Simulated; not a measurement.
Stretching the Al1–H2 bond in CH5AlO (SMILES C[O][AlH2]) (multiplicity 1 held, fragments rigid). Energies count from the point at 1.571 Å.
Geometry at that point (charge 0, multiplicity 1):
| atom | x (Å) | y (Å) | z (Å) |
|---|---|---|---|
| Al | -0.4845 | 0.8978 | 0.6260 |
| H | -0.4527 | 1.2177 | 2.1639 |
| H | -1.2211 | 1.7731 | -0.4631 |
| O | 0.3397 | -0.4921 | 0.1337 |
| C | 0.5615 | -1.1306 | -1.1007 |
| H | 0.0882 | -0.6005 | -1.9355 |
| H | 1.6351 | -1.1935 | -1.2991 |
| H | 0.1620 | -2.1481 | -1.0701 |

R- and RO- levels are restricted; in cc, def2 and unpolarised 6-31G sets they are followed outwards from rest. Unrestricted levels (U-) break spin symmetry where that is lower. Active spaces are followed from a long bond inwards. Curves can end on different states.

Correlated levels freeze the cores.

Run with an electronic-structure code (Gaussian basis) for Hartree–Fock, density functionals and correlated methods.

| level | energy at R = 5.028 Å (eV) |
|---|---|
| U-HF/cc-pV(D+d)Z | 2.977 |
| R-MP2/cc-pV(D+d)Z | 5.100 |
| U-SCS-MP2/cc-pV(D+d)Z | 3.678 |
| U-CCSD/cc-pV(D+d)Z | 3.708 |
| R-CCSD(T)/cc-pV(D+d)Z | 3.409 |
| U-CCSD(T)/cc-pV(D+d)Z | 3.704 |
| CASSCF(2,2)/cc-pV(D+d)Z | 3.368 |
| SC-NEVPT2 on CASSCF(2,2)/cc-pV(D+d)Z | [?] |
| FIC-MRCISD+Q on CASSCF(2,2)/cc-pV(D+d)Z | 3.715 |

At this distance restricted coupled cluster breaks down: R-CCSD(T) (3.409 eV) falls below U-CCSD(T) and FIC-MRCISD+Q, which, like the far too high R-MP2 value, is a failure of the method on a closed-shell reference and not the bond's true energy.

Problem. Complete the blanks.

Solution. 
- SC-NEVPT2 on CASSCF(2,2)/cc-pV(D+d)Z, energy at R = 5.028 Å (eV): 3.551

Doubts at one or more of the structures used: a spin-contaminated determinant (U-HF/cc-pV(D+d)Z, U-SCS-MP2/cc-pV(D+d)Z, U-CCSD/cc-pV(D+d)Z, U-CCSD(T)/cc-pV(D+d)Z); a restricted determinant that unrestricted orbitals would lower (R-MP2/cc-pV(D+d)Z, R-CCSD(T)/cc-pV(D+d)Z); other coupled-cluster roots lie near (R-CCSD(T)/cc-pV(D+d)Z); T1 above 0.05 (R-CCSD(T)/cc-pV(D+d)Z).

The program is a first-principles code.
